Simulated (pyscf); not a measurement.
# HO–Si(OH)(OH)–O–C(F)(F)–F, singlet

Gas-phase minimum from PySCF at ωB97X-D3(BJ)/def2-SVP, one conformer. 

```
Si
O 1 1.6304
H 2 0.9624 1 117.98
O 1 1.6357 2 112.57 3 161.27
H 4 0.9632 1 117.61 2 83.17
O 1 1.6361 2 109.70 3 36.18
H 6 0.9634 1 117.24 2 -173.74
O 1 1.7077 2 106.25 3 -82.17
C 8 1.3261 1 124.35 2 -164.60
F 9 1.3260 8 111.01 1 -165.01
F 9 1.3481 10 107.83 8 122.89
F 9 1.3542 10 107.83 11 114.49
```

Properties at ωB97X-D3(BJ)/def2-SVP:

```yaml
harmonic_wavenumbers_unscaled: 38, 55, 104, 134, 191, 233, 276, 292, 324, 341, 352, 444, 466, 554, 642, 673, 769, 789, 806, 818, 847, 1018, 1023, 1046, 1219, 1288, 1396, 3931, 3935, 3946 cm⁻¹
zero_point_energy: 40.0 kcal/mol
rotational_symmetry_number: 1
Entropy of this conformer at 298 K and 1 atm, rigid rotor and harmonic oscillator, modes under 100 cm⁻¹ raised to 100: 412.9 J/(mol K)
dipole_moment: 0.71 D
```

Single-point totals, which compare only within one level:

```tsv
level	total energy (hartree)
ωB97X-D3(BJ)/def2-TZVP	-930.46083
PBE/def2-TZVP	-929.57497
r²SCAN/def2-TZVP	-930.06341
B3LYP-D3(BJ)/def2-TZVP	-930.39468
PBE0-D3(BJ)/def2-TZVP	-929.60845
M06-2X/def2-TZVP	-930.13636
ωB97M-D3(BJ)/def2-TZVP	-930.54181
```

The lowest mode is so soft that the shape along it may change with the basis. Soft torsions are taken as harmonic, which can shift the entropy by several J/(mol K).
